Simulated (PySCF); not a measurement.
Ga(H)(OH)2(NH3) (GaH₆NO₂), SMILES N.[OH][GaH][OH] (of its parts, which are bonded in the computed structure), neutral, multiplicity 1. Atoms are numbered in the order given.

```xyz
10

Ga    -0.3042    -0.1342     0.2747
H     -1.4621    -1.1224     0.6495
O      1.3918    -0.3150     0.9429
H      1.4309    -0.5885     1.8697
O     -0.7314     1.5873    -0.1565
H     -0.0797     2.2075     0.2022
N      0.3793    -0.6388    -1.6596
H     -0.0397    -1.4321    -2.1489
H      1.3808    -0.8156    -1.5336
H      0.2620     0.2047    -2.2281
```

Geometry: TPSSh-D3(BJ)/def2-SVP. The structure was generated by enumeration; whether it is a known compound was not checked. The values are those of a single conformer.

Method: KT2/pcSseg-1 run with PySCF.

GIAO shieldings, no solvent; atoms listed in one row are averaged. δ = σ(ref) − σ: ¹H against TMS (σ = 31.47 ppm); ¹⁷O against H2O (σ = 330.4 ppm); ¹⁵N against NH3 (σ = 266.2 ppm), references at their B3LYP-D3(BJ)/def2-TZVP geometries, non-relativistic.

| nucleus | atoms | count | δ (ppm) |
|---|---|---|---|
| ¹H | H2 | 1 | 5.17 |
| ¹H | H8, H9, H10 | 3 | 2.26 |
| ¹H | H4 | 1 | 0.91 |
| ¹H | H6 | 1 | 0.69 |
| ¹⁷O | O5 | 1 | 48.6 |
| ¹⁷O | O3 | 1 | 47.4 |
| ¹⁵N | N7 | 1 | 46.4 |
